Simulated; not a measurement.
Results of a calculation; reference values are marked as such.
The curium ion Cm1.5+, configuration [Hg] 5f(up 3.5, down 3.5) 7s2 6p(up 3, down 2.5) (fractional occupations, a model configuration). Code: a radial shooting solver on a logarithmic mesh with Libxc functionals. Model: scalar-relativistic Kohn-Sham, r2SCAN, spin-polarised, spherical densities, finite nucleus; meta-GGA in the generalised Kohn-Sham scheme; Fermi nuclear charge, rms radius 5.8153 fm.

Radial electron density D(r) = 4 pi r^2 rho(r):

```
   r/bohr * D(r) (the largest magnitude, 190, reaches the edge; | marks zero)
 0.002538 |                      *
 0.002955 |                         *
 0.003468 |                            *
 0.004037 |                                *
 0.004738 |                                   *
  0.00556 |                                     *
 0.006472 |                                       *
 0.007595 |                                        *
 0.008913 |                                       *
  0.01038 |                                      *
  0.01218 |                                     *
  0.01429 |                                   *
  0.01664 |                                   *
  0.01952 |                                    *
  0.02291 |                                        *
  0.02667 |                                             *
   0.0313 |                                                  *
  0.03673 |                                                      *
  0.04276 |                                                      *
  0.05018 |                                                  *
  0.05888 |                                              *
  0.06855 |                                           *
  0.08044 |                                             *
  0.09365 |                                                 *
   0.1099 |                                                     *
    0.129 |                                                  *
   0.1501 |                                          *
   0.1762 |                                  *
   0.2068 |                                 *
   0.2407 |                                     *
   0.2825 |                                      *
   0.3315 |                                 *
   0.3859 |                        *
   0.4528 |                *
   0.5314 |             *
   0.6187 |            *
    0.726 |           *
    0.852 |        *
   0.9918 |      *
    1.164 |    *
    1.366 |   *
     1.59 |  *
    1.866 | *
    2.172 |*
    2.549 |*
    2.992 *
    3.483 *
    4.087 *
    4.796 *
    5.583 *
    6.552 *
    7.689 *
    8.951 *
```

D(r) has 4 maxima, at r = 0.00784, 0.0398, 0.112, 0.274 bohr, and minima at 0.0161, 0.0702, 0.195 bohr, inside which lie 1.82, 10.78, 30.14 electrons.

Run time: the run behind this took 0.39 s on one thread (processor not recorded).
